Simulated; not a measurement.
The numbers below are computed, except where a source is named.
Kr2+, 34 electrons, occupied as [Ar] 3d10 4s1 4p4 5p1 (not the ground configuration).

Level of theory: Dirac Kohn-Sham, RPBE, spin-unpolarised, spherical densities, point nucleus; open shells fill j = l - 1/2 first (a radial shooting solver on a logarithmic mesh with Libxc functionals).

Energy parts (Ry):
| part | energy |
|---|---|
| total | -5575.75351 |
| kinetic | 5726.18580 |
| electron-nucleus | -13390.58738 |
| Hartree | 2280.05888 |
| exchange-correlation | -191.41080 |

Orbitals (lengths in bohr, moments of r in powers of bohr; r(max) is where P^2 peaks):
[
 {"orbital": "1s1/2", "occ.": "2", "eigenvalue (Ry)": "-1042.943", "r(max)": "0.02707", "small-component weight": "1.71e-02"},
 {"orbital": "2s1/2", "occ.": "2", "eigenvalue (Ry)": "-139.5408", "r(max)": "0.1543", "small-component weight": "3.39e-03"},
 {"orbital": "2p1/2", "occ.": "2", "eigenvalue (Ry)": "-126.3244", "r(max)": "0.1212", "small-component weight": "3.39e-03"},
 {"orbital": "2p3/2", "occ.": "4", "eigenvalue (Ry)": "-122.3679", "r(max)": "0.1245", "small-component weight": "3.30e-03"},
 {"orbital": "3s1/2", "occ.": "2", "eigenvalue (Ry)": "-21.93477", "r(max)": "0.4670", "small-component weight": "8.31e-04"},
 {"orbital": "3p1/2", "occ.": "2", "eigenvalue (Ry)": "-17.26751", "r(max)": "0.4574", "small-component weight": "7.79e-04"},
 {"orbital": "3p3/2", "occ.": "4", "eigenvalue (Ry)": "-16.68490", "r(max)": "0.4661", "small-component weight": "7.57e-04"},
 {"orbital": "3d3/2", "occ.": "4", "eigenvalue (Ry)": "-8.55852", "r(max)": "0.4096", "small-component weight": "6.39e-04"},
 {"orbital": "3d5/2", "occ.": "6", "eigenvalue (Ry)": "-8.46227", "r(max)": "0.4123", "small-component weight": "6.33e-04"},
 {"orbital": "4s1/2", "occ.": "1", "eigenvalue (Ry)": "-3.87179", "r(max)": "1.302", "small-component weight": "1.52e-04"},
 {"orbital": "4p1/2", "occ.": "2", "eigenvalue (Ry)": "-2.75770", "r(max)": "1.436", "small-component weight": "1.22e-04"},
 {"orbital": "4p3/2", "occ.": "2", "eigenvalue (Ry)": "-2.69254", "r(max)": "1.460", "small-component weight": "1.19e-04"},
 {"orbital": "4d3/2", "occ.": "0", "eigenvalue (Ry)": "-1.18678", "r(max)": "1.968", "small-component weight": "6.10e-05"},
 {"orbital": "4d5/2", "occ.": "0", "eigenvalue (Ry)": "-1.18108", "r(max)": "1.978", "small-component weight": "6.05e-05"},
 {"orbital": "5s1/2", "occ.": "0", "eigenvalue (Ry)": "-1.11656", "r(max)": "3.354", "small-component weight": "3.37e-05"},
 {"orbital": "5p1/2", "occ.": "1", "eigenvalue (Ry)": "-0.86130", "r(max)": "3.940", "small-component weight": "2.57e-05"},
 {"orbital": "5p3/2", "occ.": "0", "eigenvalue (Ry)": "-0.85050", "r(max)": "3.985", "small-component weight": "2.53e-05"},
 {"orbital": "4f5/2", "occ.": "0", "eigenvalue (Ry)": "-0.42332", "r(max)": "4.745", "small-component weight": "9.70e-06"},
 {"orbital": "4f7/2", "occ.": "0", "eigenvalue (Ry)": "-0.42330", "r(max)": "4.745", "small-component weight": "9.70e-06"}
]

The highest occupied level is 5p1/2 at -11.719 eV. The configuration is held as typed, so some empty levels lie below it. Summed over all electrons, <r^2> = 41.77 bohr^2, which gives a Langevin (diamagnetic) susceptibility term of -33.1 x 10^-6 cm^3/mol. The density falls to 0.001 e/bohr^3 at r = 4.68 bohr.

Cost: the run behind this needed 0.21 s (wall time) on one thread (processor not recorded).
